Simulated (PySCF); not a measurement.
Species: C7H8FOP.
Structure used (PBE0-D3(BJ)/def2-SVP), in Å, numbered top down from 1:
```
atom  x, y, z in Å
C1     2.475   -0.269   -0.667
P2     1.482   -0.026    0.830
O3     1.785    1.218    1.604
C4    -0.250   -0.114    0.299
C5    -1.058    0.983    0.614
C6    -2.396    1.005    0.230
C7    -2.911   -0.083   -0.465
F8    -4.186   -0.070   -0.842
C9    -2.131   -1.192   -0.778
C10   -0.795   -1.202   -0.392
H11    2.300    0.584   -1.339
H12    2.212   -1.204   -1.183
H13    3.539   -0.290   -0.388
H14    1.677   -1.259    1.527
H15   -0.612    1.816    1.165
H16   -3.047    1.850    0.461
H17   -2.582   -2.027   -1.317
H18   -0.179   -2.074   -0.633
```

Computed with PySCF at PBE0/pcSseg-1, non-relativistic, on one gas-phase PBE0-D3(BJ)/def2-SVP geometry that isn't relaxed in the solvent. The solvent is an IEF-PCM continuum (van der Waals radii × 1.2). Specific hydrogen bonds and non-electrostatic terms are outside this model.

| run | E − E(gas) (kcal/mol) | HOMO (eV) | HOMO–LUMO gap (eV) | dipole (D) |
| --- | --- | --- | --- | --- |
| gas | 0.00 | -7.63 | 6.59 | 3.68 |
| P | -4.67 | -7.54 | 6.61 | 4.26 |
| Q | -10.33 | -7.47 | 6.64 | 5.11 |

Question: The runs were made in acetonitrile and benzene. Which run belongs to which solvent?

Answer: P = benzene, Q = acetonitrile. The dielectric constants are 2.271 (benzene), 35.69 (acetonitrile), and the energy falls further as ε rises. In this model the ground state sees the solvent through ε alone.

Question: How constant is the ratio of the lowering to (ε − 1)/(2ε + 1)?

Answer: 
| solvent | (ε − 1)/(2ε + 1) | E − E(gas) (kcal/mol) | ratio (kcal/mol) | polarisation term (kcal/mol) |
| --- | --- | --- | --- | --- |
| benzene | 0.229 | -4.67 | -20.4 | -5.05 |
| acetonitrile | 0.479 | -10.33 | -21.6 | -12.41 |

The ratio changes by +5.9 % in size from benzene to acetonitrile. The polarisation term is half the interaction of the solute with the induced surface charges.

Run times: 3 timed runs behind this (PBE0/pcSseg-1 NMR shielding; inputs of 18 atoms) took 39 to 50 s of wall time each, on one thread of Arm Neoverse V1. The hosts were shared with other jobs, which can slow a run.
